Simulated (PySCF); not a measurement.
# Computed structure and properties of Gd(HCOO)3

System: Gd(HCOO)3 (singlet in the valence; each metal's 4f electrons, 7 of them, lie in its core potential, out of spins and levels); start: displaced along the imaginary mode (D3). Method: PySCF 2.14.0, RKS PBE0, Gd lcecp-1-SVP with ECP53, O def2-SVP, C def2-SVP, H def2-SVP; non-relativistic Hamiltonian with scalar-relativistic core potentials where named; density fitting; no spin-orbit coupling.

Input of the relaxation:

```python
mol = gto.M(atom='''
Gd     0.00000    -0.00000    -0.00000
O      2.08322    -0.25000     1.09876
O      2.08322     0.25000    -1.09876
C      2.70061     0.00000    -0.00000
H      3.81072     0.00000    -0.00000
O     -0.82510     1.92912     1.09876
O     -1.25812     1.67912    -1.09876
C     -1.35031     2.33879     0.00000
H     -1.90537     3.30018     0.00000
O     -1.25811    -1.67912     1.09876
O     -0.82510    -1.92912    -1.09876
C     -1.35030    -2.33879    -0.00000
H     -1.90536    -3.30019    -0.00000''',
    basis={'Gd': 'lcecp-1-SVP', 'O': 'def2-SVP', 'C': 'def2-SVP', 'H': 'def2-SVP'},
    ecp={'Gd': 'lcecp-1-SVP'},
    charge=0, spin=0)
mf = dft.RKS(mol, xc='PBE0')
mf.grids.atom_grid = (50, 194)  # f atoms: unpruned, at least (60, 302)
mf = mf.density_fit()  # fitting sets: Gd AutoAux, O def2-universal-JKFIT, C def2-universal-JKFIT, H def2-universal-JKFIT
mf.conv_tol = 1e-08; mf.max_cycle = 55
mf.kernel(dm0)  # dm0: converged density of the start geometry
# quasi-Newton relaxation in Cartesian coordinates to a largest gradient under 0.00045 Eh/bohr, steps kept in the point group
```

Run from Python with OMP_NUM_THREADS=4; the lines above give its settings. Where DIIS fails, smearing, a level shift and second-order steps follow.
It took 2.6 min on 4 threads of Intel(R) Xeon(R) Processor @ 2.70GHz (shared host), from the converged density of the start.

Course of the relaxation:

```
step  energy above end (eV)  largest force component within the symmetry (eV/Å)
   0                 0.1520                                               1.705
   1                 0.0303                                               0.821
   2                 0.0017                                               0.065
   3                 0.0013                                               0.017
   4                 0.0011                                               0.030
   5                 0.0009                                               0.043
   6                 0.0007                                               0.024
   7                 0.0005                                               0.025
   8                 0.0002                                               0.029
   9                 0.0000                                               0.015
  10                 0.0000                                               0.006
```

Relaxed geometry (D3):

```xyz
13

Gd    0.0000    0.0000    0.0000
O     2.0826   -0.1811    1.0837
O     2.0826    0.1811   -1.0837
C     2.7001    0.0000    0.0000
H     3.8102    0.0000    0.0000
O    -0.8845    1.8942    1.0837
O    -1.1982    1.7131   -1.0837
C    -1.3500    2.3383    0.0000
H    -1.9051    3.2997    0.0000
O    -1.1982   -1.7131    1.0837
O    -0.8845   -1.8942   -1.0837
C    -1.3500   -2.3383    0.0000
H    -1.9051   -3.2997    0.0000
```

| contact | Å |
| --- | --- |
| Gd1–O2 (HCOO) | 2.355 |
| Gd1–O7 (HCOO) | 2.355 |
| Gd1–O10 (HCOO) | 2.355 |

On the finer grid (75, 302):

```yaml
HOMO: -8.96 eV
LUMO: -0.89 eV
Dipole_about_the_centre_of_mass: 0.00 D
Set_of_Mulliken_populations_of_Gd1_outside_the_core_potential: s 2.30, p 6.34, d 1.06, f 0.07
D3_BJ_dispersion_energy_not_in_the_energies: -0.274 eV
```

```csv
atom,Mulliken (e),Löwdin (e),spin (e)
Gd1,1.23,0.73,0.00
O2,-0.42,-0.22,0.00
O3,-0.42,-0.22,0.00
C4,0.37,0.16,0.00
H5,0.06,0.03,0.00
O6,-0.42,-0.22,0.00
O7,-0.42,-0.22,0.00
C8,0.37,0.16,0.00
H9,0.06,0.03,0.00
O10,-0.42,-0.22,0.00
O11,-0.42,-0.22,0.00
C12,0.37,0.16,0.00
H13,0.06,0.03,0.00
```

The 4f levels lie in the core potential and are missing. Their spin isn't counted.

On the grid (50, 194), as all that follows. Harmonic modes: a minimum within the noise of the softest modes; lowest 59 cm⁻¹ (negative: unstable), highest 3077 cm⁻¹, zero-point energy 1.941 eV.

Taking off one HCOO (charge -1, singlet; the rest: singlet) in vacuum, both parts rigid, costs 9.45 eV; the small basis without counterpoise inflates it. Most of it is the attraction of opposite charges; other ways to part are cheaper, and one spin state was tried for the rest.

Rigid scan of HCOO along the line from its metal:

distance to the donors' midpoint (Å), energy (eV) and a bar:
```
     1.78      0.833 #######
     1.88      0.328 ###
     1.98      0.073 #
     2.08      0.000 
     2.18      0.058 
     2.28      0.207 ##
     2.48      0.669 #####
     2.78      1.526 ############
     3.18      2.635 #####################
     3.68      3.752 ##############################
```

One start shape was tried, so this needn't be the lowest isomer.

An lcecp potential fixes the number of 4f electrons, so in runs with it no electron can move into or out of that shell.
